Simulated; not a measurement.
`CC(F)[O][GaH][NH2]` + H₂Se → `[NH2][GaH][SeH]` + `CC(O)F`  (ligand exchange at a Ga–O bond)

Calculated with an electronic-structure code (gas phase, PBE0-D4/def2-TZVP geometries, no zero-point term in ΔE). CBS: MP2 limit from def2 TZ/QZ plus the TZ coupled-cluster correction, frozen cores. Functionals use def2-TZVPP. HSE06 is defined as in plane-wave codes. For Ga, Se outer-core shells are correlated without core-valence functions, which leaves a few kJ/mol of doubt a bond. Scalar relativity is left out up to krypton. One conformer a species, not always the lowest.

CCSD(T)/CBS gives -43.0 kJ/mol.

Problem. Another level gave -53.4 kJ/mol. Which?
A. revPBE-D4/def2-TZVPP
B. r2SCAN0/def2-TZVPP
C. HSE06/def2-TZVPP
D. CAM-B3LYP-D4/def2-TZVPP

Solution. C. HSE06 -53.4, revPBE-D4 -43.7, r2SCAN0 -48.6, CAM-B3LYP-D4 -36.3 kJ/mol.

Largest T1 diagnostic among the species: 0.013.

In def2-TZVPP, CCSD(T) changes the Hartree–Fock value by +7.0 kJ/mol (the triples alone add +0.9 kJ/mol) and MP2 changes it by +3.9 kJ/mol. The D4 term adds +4.1 kJ/mol with B3LYP and +2.4 kJ/mol with PBE0; it sums over pairs of atoms, weighted by their polarisabilities, and B3LYP, whose exchange is more repulsive, gets the larger term.

B3LYP here is the variant with VWN-RPA as its local correlation; programs differ in this.

CCSD(T)/CBS has its own doubt, a few kJ/mol and more with outer-core shells, so smaller differences from it don't rank the levels.

Wall-clock times of runs on species here (3 to 13 atoms): revPBE-D4/def2-TZVPP single point (4 runs), 0.45 to 7.5 s each on 2 threads, plus one NVIDIA H100 GPU for one of the runs; PBE0-D4/def2-TZVP vibrational analysis (4 runs), 4.5 s to 3.9 min each on 2 threads, plus one NVIDIA H100 GPU for one of the runs. They ran on various AMD EPYC, Arm Neoverse and Intel Xeon processors. The hosts and some GPUs were shared, and the program was a development build.
